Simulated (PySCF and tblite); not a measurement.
Results of a calculation; reference values are marked as such.
C₄H₇F₃O, numbered as in [CH3:1][O:2][CH2:3][CH2:4][C:5]([F:6])([F:7])[F:8]. Search: ETKDG and KDG, MMFF94s, GFN2-xTB, 90 starts; geometries at PBE0-D3(BJ)/def2-SVP. Energies: PBE0-D3(BJ)/def2-TZVP, with GFN2-xTB thermal terms (modes under about 100 cm⁻¹ blended into free rotors). Symmetry numbers and mirror images are counted. Conformers within 4 kcal/mol (GFN2-xTB free energy) were kept, 7 at most. GIAO shieldings: PBE0/pcSseg-1. Shifts are against TMS (¹H), TMS (¹³C), CFCl3 (¹⁹F) at the same level. Run with PySCF (density fitting) and tblite.

Torsions listed: C1–O2–C3–C4, O2–C3–C4–C5. Of a mirror pair one member is shown.

| conformer | shape | point group | mirror pair | ΔE(DFT) | Δ(G−E) at 230 K | δ H4 (ppm) |
| --- | --- | --- | --- | --- | --- | --- |
| 1 | 180°, -179° | Cs | no | 0.00 | 0.00 | 2.13 |
| 2 | -177°, 68° | C1 | yes | 0.76 | 0.09 | 1.94 |
| 3 | 77°, 178° | C1 | yes | 1.33 | 0.18 | 2.05 |
| 4 | -68°, -56° | C1 | yes | 1.82 | 0.37 | 1.93 |

Energies in kcal/mol; the thermal term leaves out symmetry numbers and mirror images.

(1) Work out the weights at 230 K and the ¹H shift of H4 under fast exchange.

Answers

(1) RT = 0.457 kcal/mol. Each conformer gets RT ln(σ/g), with σ the rotational symmetry number and g = 2 for a mirror pair: 1: σ = 1, g = 1, G = 0.00 + 0.00 + 0.00 = 0.00, 0.00 above the lowest, exp(−ΔG/RT) = 1.000; 2: σ = 1, g = 2, G = 0.76 + 0.09 − 0.32 = 0.53, 0.53 above the lowest, exp(−ΔG/RT) = 0.312; 3: σ = 1, g = 2, G = 1.33 + 0.18 − 0.32 = 1.19, 1.19 above the lowest, exp(−ΔG/RT) = 0.073; 4: σ = 1, g = 2, G = 1.82 + 0.37 − 0.32 = 1.87, 1.87 above the lowest, exp(−ΔG/RT) = 0.017. The sum is 1.402, so the weights are 71.3, 22.3, 5.2, 1.2 %. The averaged shift is 2.08 ppm. At 298.15 K it is 2.07 ppm. At 298.15 K the leading conformer alone gives 2.13 ppm and bare DFT energies give 2.08 ppm.

Time and hardware: the calculation behind this (15 atoms in its input) needed 6.6 min of wall time on one thread of Arm Neoverse V1. The host was shared with other jobs.
